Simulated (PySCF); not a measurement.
Compound: C₆H₈FOS (doublet state).
Geometry (GFN2-xTB, Å), atoms numbered from 1 in this order:
```xyz
17
C6H8FOS angstrom
C     -2.465    0.122    0.586
C     -1.342   -0.847    0.578
C     -0.055   -0.522    0.209
C      0.992   -1.415    0.168
S      2.552   -0.759   -0.402
O      2.590   -0.970   -1.854
C      1.847    0.973   -0.174
F      2.262    1.414    1.058
C      0.334    0.872   -0.222
H     -2.526    0.657   -0.362
H     -2.321    0.874    1.366
H     -3.411   -0.381    0.770
H     -1.545   -1.863    0.878
H      0.919   -2.456    0.417
H      2.284    1.635   -0.925
H     -0.103    1.626    0.435
H     -0.018    1.051   -1.240
```

The hyperfine couplings belong to this conformer and change with its torsions.

The species is `C[CH]C1=C[S@@](=O)[C@H](F)C1` [radical].

Theory: PySCF 2.14.0, UKS B3LYP, pcH-1 on C F H O S, non-relativistic, mean-field spin-orbit, GIAO. One conformer (not necessarily the lowest) at the GFN2-xTB geometry, without solvent, vibrations or thermal averaging. The geometry wasn't refined by DFT: couplings that depend on bond lengths, twists or pyramidal angles can differ widely from those at the functional's own minimum. Stability of the SCF solution: not tested. ⟨S²⟩ is 0.775 where a pure state has 0.75.

Largest spin populations (Mulliken): C2 (+0.65), C4 (+0.59) and C3 (-0.24). The positive populations add up to 1.36 and the negative ones to -0.36, together 2S = 1. The angles at C2 add up to 360.0°, so it is planar; its axial dipolar tensor and the negative coupling of its proton fit spin in a p orbital normal to that plane.

Q: Test a(H) = Q·ρ(C) for the protons on planar carbons with a spin population beyond ±0.08.

A: 
| H | C | ρ(C) | a(H) (G) | a/ρ (G) |
| --- | --- | --- | --- | --- |
| H13 | C2 | +0.651 | -14.52 | -22.3 |
| H14 | C4 | +0.595 | -13.03 | -21.9 |

A least-squares line through the origin gives Q = -22.1 G with Mulliken populations. In every row coupling and population have opposite signs.

Q: How do the β-proton couplings of this frozen conformer go with θ, the angle between the C–H bond and the normal to the plane of the spin centre's three neighbours, both seen down the bond from centre to carbon?

A: 
| β H | on | centre | θ (°) | cos²θ | a (G) |
| --- | --- | --- | --- | --- | --- |
| H10 | C1 | C2 | 40 | 0.59 | +22.97 |
| H11 | C1 | C2 | 22 | 0.86 | +31.93 |
| H12 | C1 | C2 | 82 | 0.02 | +1.33 |

Fitting the Heller–McConnell form a = ρ(B0 + B2 cos²θ), with Mulliken ρ = 0.65, gives B0 = 1.1 G and B2 = 56.4 G, with a largest miss of 0.5 G. By this fit the coupling would be 37.4 G at θ = 0° and 0.7 G at 90°.

Q: What would the freely rotating methyl group on C1 show?

A: Three equal couplings, a 1:3:3:1 quartet. The mean of the three values of this geometry estimates the splitting: 18.7 G, or 52.5 MHz (three bonds 120° apart have a mean cos²θ of 1/2 at any torsion).

Couplings in gauss use g_iso = 2.0023.

Time: 2.2 min (with the writing of density and orbital grids); peak memory 1.1 GiB. Hardware: one thread, Arm Neoverse V2 (aarch64), shared host.
